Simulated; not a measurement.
The numbers below are computed, except where a source is named.
Species: the rubidium ion Rb12+. Configuration: [Ar] 3d5 4d2 (not the ground configuration).

Code: a radial shooting solver on a logarithmic mesh with Libxc functionals. Model: scalar-relativistic Kohn-Sham, r2SCAN, spin-polarised, spherical densities, finite nucleus; open shells are filled with parallel spins first (spin-orbit coupling, left out, can overturn this in heavy ions); meta-GGA in the generalised Kohn-Sham scheme; Fermi nuclear charge, rms radius 4.2036 fm.

Energy parts (eV):
total: -79089.047
kinetic: 81065.359
electron-nucleus: -182159.678
Hartree: 24441.672
exchange-correlation: -2436.401

Orbitals (lengths in bohr, moments of r in powers of bohr; r(max) is where P^2 peaks):
orbital  occ.  eigenvalue (eV)   r(max)
1s up       1        -15433.30  0.02629
1s down     1        -15433.33  0.02629
2s up       1        -2390.034   0.1494
2s down     1        -2378.083   0.1492
2p up       3        -2157.730   0.1197
2p down     3        -2148.881   0.1194
3s up       1        -626.7075   0.4370
3s down     1        -612.1375   0.4390
3p up       3        -550.9532   0.4289
3p down     3        -535.6885   0.4315
3d up       5        -431.3151   0.3651
3d down     0        -413.1566   0.3697
4s up       0        -251.1223    1.017
4s down     0        -235.9327    1.022
4p up       0        -225.6985    1.056
4p down     0        -210.5772    1.072
4d up       2        -186.6304    1.110

The highest occupied level is 4d up at -186.63 eV. The configuration is held as typed, so some empty levels lie below it. The electron density at the nucleus is 5.577e+04 e/bohr^3 (large components only).

Run time: the calculation behind this needed 0.13 s of wall time on one thread (processor not recorded).
